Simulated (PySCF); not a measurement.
## NMR parameters of GeHMe2(OAc)

GeHMe2(OAc), C4H10GeO2, point group C1.

Geometry:
```csv
atom,x (Å),y (Å),z (Å)
Ge1,0.742,0.697,0.486
H2,0.803,0.640,2.021
C3,2.498,0.529,-0.323
H4,2.408,0.492,-1.418
H5,2.994,-0.390,0.021
H6,3.127,1.390,-0.050
C7,-0.276,2.191,-0.210
H8,0.218,3.140,0.052
H9,-1.286,2.175,0.220
H10,-0.345,2.122,-1.305
O11,-0.052,-0.876,-0.077
C12,-1.279,-1.107,0.366
C13,-1.834,-2.421,-0.108
O14,-1.877,-0.334,1.081
H15,-2.856,-2.554,0.264
H16,-1.192,-3.240,0.246
H17,-1.821,-2.454,-1.207
```

GIAO calculations in PySCF 2.14.0 with density-fitted response routines on the PBE0-D3(BJ)/def2-SVP structure: isolated species, non-relativistic, equivalent atoms averaged; basis pcSseg-1 (pcSseg-2 on Ge).

Question: Give the isotropic shieldings (ppm) with B3LYP, PBE, PBE0.

Answer: 
```csv
atoms,environment,B3LYP,PBE,PBE0
Ge1,"germanium bonded to 2 C, O, H",1247,1220,1286
O14,oxygen bonded to C,-128.3,-125.6,-123.9
O11,"oxygen bonded to C, Ge",98.9,87.0,105.4
C12,"carbon bonded to C, 2 O",-0.1,6.1,6.1
C13,"carbon bonded to C, 3 H",156.4,158.0,161.7
C3/C7,"carbon bonded to Ge, 3 H",179.3,179.9,185.2
H2,"hydrogen on a germanium bonded to 2 C, O",25.93,25.50,25.80
H15/H16/H17,hydrogen on a carbon bonded to C,29.37,29.19,29.25
H4/H5/H6/H8/H9/H10,hydrogen on a carbon bonded to Ge,30.82,30.63,30.71
HOMO–LUMO gap (eV),–,7.64,5.39,8.20
```

Question: And the chemical shifts, against references computed in the same way?

Answer: 
| atoms | nucleus, reference | B3LYP | PBE | PBE0 |
| --- | --- | --- | --- | --- |
| O14 | ¹⁷O, H2O | 462.3 | 460.2 | 458.5 |
| O11 | ¹⁷O, H2O | 235.2 | 247.6 | 229.2 |
| C12 | ¹³C, TMS | 179.3 | 173.9 | 178.3 |
| C13 | ¹³C, TMS | 22.9 | 22.0 | 22.7 |
| C3/C7 | ¹³C, TMS | -0.1 | 0.1 | -0.8 |
| H2 | ¹H, TMS | 5.45 | 5.69 | 5.47 |
| H15/H16/H17 | ¹H, TMS | 2.01 | 2.01 | 2.02 |
| H4/H5/H6/H8/H9/H10 | ¹H, TMS | 0.56 | 0.57 | 0.55 |

Question: Which part of the shielding of Ge1 depends on the functional?

Answer: Diamagnetic: B3LYP 2761, PBE 2762, PBE0 2762 ppm; paramagnetic: B3LYP -1514, PBE -1543, PBE0 -1476 ppm. The diamagnetic part, set mainly by inner electrons, hardly moves; the paramagnetic part goes with low-lying magnetically allowed excitations and carries the spread.

Question: What couplings does PBE/pcJ-1 (pcSseg-1 on Ge) (without the spin–dipole term) give?

Answer: ¹J(C3,H4) = 125.3, ¹J(C13,H15) = 124.1, ¹J(C12,C13) = 53.6, ¹J(O11,C12) = 38.6, ¹J(C12,O14) = 34.6, ²J(O11,C13) = -18.9, ²J(H15,H16) = -13.2, ²J(H2,C3) = 12.1, ²J(H4,H5) = -11.9, ²J(C12,H15) = -5.2, ²J(C3,C7) = 3.5, ²J(C13,O14) = -3.2, ²J(C3,O11) = -2.8, ³J(O11,H15) = -2.2 Hz (averaged over equivalent pairs; isotopes ¹³C, ¹H, ¹⁷O).

Relativistic effects, spin–orbit coupling among them, are left out; they matter for Ge and for the light atoms bonded to it. Unscaled 17O shifts of doubly bonded oxygen tend to come out too high, by tens of ppm or more. Experimental scales use liquid or dissolved standards, which lie at an offset from isolated H2O (liquid H2O: subtract about 36 ppm).

Wall-clock times with 17 atoms in the input: B3LYP/pcSseg-1 Ge:pcSseg-2 NMR shielding, 32 s; PBE0/pcSseg-1 Ge:pcSseg-2 NMR shielding, 44 s; PBE/pcSseg-1 Ge:pcSseg-2 NMR shielding, 46 s; PBE/pcJ-1 Ge:pcSseg-1 indirect spin-spin coupling, 57 s. They ran on one thread of Arm Neoverse V1. Each time covers all that its run computed. The hosts were shared, so the times are rough.
